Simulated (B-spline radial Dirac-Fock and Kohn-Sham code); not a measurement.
**Levels of muonic ²⁰²Rn**

Nucleus: ²⁰²Rn, Fermi distribution (skin thickness 2.3 fm), rms radius 5.5521 fm (measured, Angeli and Marinova 2013).

Input of the calculation (task.json; shells as n, l, electrons):

```json
{"items": [{
  "Z": 86,
  "q": 0,
  "cfg": [[1, 0, 2], [2, 0, 2], [2, 1, 6], [3, 0, 2], [3, 1, 6], [3, 2, 10], [4, 0, 2], [4, 1, 6], [4, 2, 10], [4, 3, 14], [5, 0, 2], [5, 1, 6], [5, 2, 10], [6, 0, 2], [6, 1, 6]],
  "A": 202,
  "rrms": 5.5521,
  "do": "muonic",
  "nuclei": [[202, 201.993264, 5.5521, "measured", "fermi"]]
}]}
```

Run with: `python xray2_run.py task.json out`

Level of theory: the Dirac equation of a negative muon with reduced mass in the field of a spherical finite nucleus, with the Uehling potential to all orders; nuclear polarisation, deformation, hyperfine structure, self-energy, higher-order vacuum polarisation, relativistic recoil and electron screening are left out; an atomic code on a B-spline grid.

| level | binding (keV) | point nucleus, no QED (keV) | vacuum polarisation (keV) | ⟨r⟩ (fm) |
| --- | --- | --- | --- | --- |
| 1s1/2 | 11320 | 23380 | 71.310 | 8.0 |
| 2s1/2 | 3904 | 6017 | 21.155 | 23.5 |
| 2p1/2 | 5272 | 6017 | 35.711 | 14.7 |
| 2p3/2 | 5065 | 5333 | 32.921 | 15.5 |
| 3s1/2 | 1924 | 2595 | 8.329 | 47.9 |
| 3p1/2 | 2347 | 2595 | 11.994 | 36.6 |
| 3p3/2 | 2294 | 2391 | 11.416 | 37.4 |
| 3d3/2 | 2397 | 2391 | 11.986 | 29.6 |
| 3d5/2 | 2345 | 2336 | 11.183 | 30.6 |

Question: By how much does the finite nuclear size lower the 1s binding energy?

Answer: By 12140 keV, 51.91 % of the point-nucleus value (point value plus vacuum polarisation less the binding energy). The 1s orbit has ⟨r⟩ = 8.0 fm.
